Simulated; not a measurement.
Pa VI, configuration [Rn]. Calculated with a radial shooting solver on a logarithmic mesh with Libxc functionals: non-relativistic Kohn-Sham, PBE, spin-unpolarised, spherical densities, point nucleus; relativity is left out, which matters for an element this heavy. Some entries of the table are withheld. Estimate them.

orbital  occ.  eigenvalue (eV)  <1/r> (bohr^-1)
1s          2        -98249.68            90.44
2s          2        -17042.05            21.43
2p          6        -16482.41            21.48
3s          2        -4317.787            8.428
3p          6        -4044.992            8.392
3d         10        -3535.471            8.341
4s          2        -1122.183            3.805
4p          6              (1)            3.728
4d         10        -763.7378            3.575
4f         14        -441.5060            3.332
5s          2        -287.1433            1.760
5p          6        -239.0464            1.672
5d         10              (2)            1.477
6s          2         -83.3395              (3)
6p          6         -68.4457              (4)

Answer. 
(1) 4p eigenvalue (eV): -996.9469
(2) 5d eigenvalue (eV): -155.1711
(3) 6s <1/r> (bohr^-1): 0.7987
(4) 6p <1/r> (bohr^-1): 0.7289

Run time: the calculation behind this took 0.12 s of wall time on one thread (processor not recorded).
